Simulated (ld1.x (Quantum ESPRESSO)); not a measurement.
**At (Z = 85): TM pseudisation with PBE, fully relativistic reference atom.**

- Element: astatine (At)
- Generator: ld1.x (Quantum ESPRESSO) 7.5
- Type: norm-conserving Troullier–Martins (Kleinman–Bylander form)
- Functional: PBE
- Relativity: fully relativistic
- Frozen core: [Xe] 4f14 5d10
- Valence charge: 7
- Reference configuration: 6s2 6p5
- Partial waves: 6s (bound): rc 1.65 bohr; 6p (bound): rc 1.90 bohr
- Local potential: the p channel
- Core correction: none

Open shells are filled in proportion to 2j + 1 (rel_dist='average').

All-electron outer shells of the reference configuration (PBE, scalar-relativistic, ld1.x):

```
shell  level (eV)  outermost node (bohr)  outermost maximum (bohr)
   5p     -116.83                   0.46                      0.82
   5d      -39.62                   0.49                      0.97
   6s      -19.37                   0.93                      1.70
   6p       -6.67                   1.07                      2.19
```

What the tests gave:

- Cutoffs needed: 35 Ry and 70 Ry (the cutoffs (Ry, on a coarse ladder) from which the occupation-weighted sum of valence levels, in a spherical-Bessel basis at the reference potential, stays within 10 and 1 mRy of its value at 400 Ry)
- Ghost test: no extra level below or beside the all-electron valence levels (s, p1/2, p3/2, d, f tested) (spherical-Bessel basis up to 400 Ry, 20 bohr box)
- Largest excitation error: +1137 meV (all-electron minus pseudo) for 6s2 6p1, out of 7 test configurations

The potential misses its own reference levels by up to 2.2 eV, so it is not fit for use.

Generation and tests took about 3.6 s on one core of a shared server CPU.
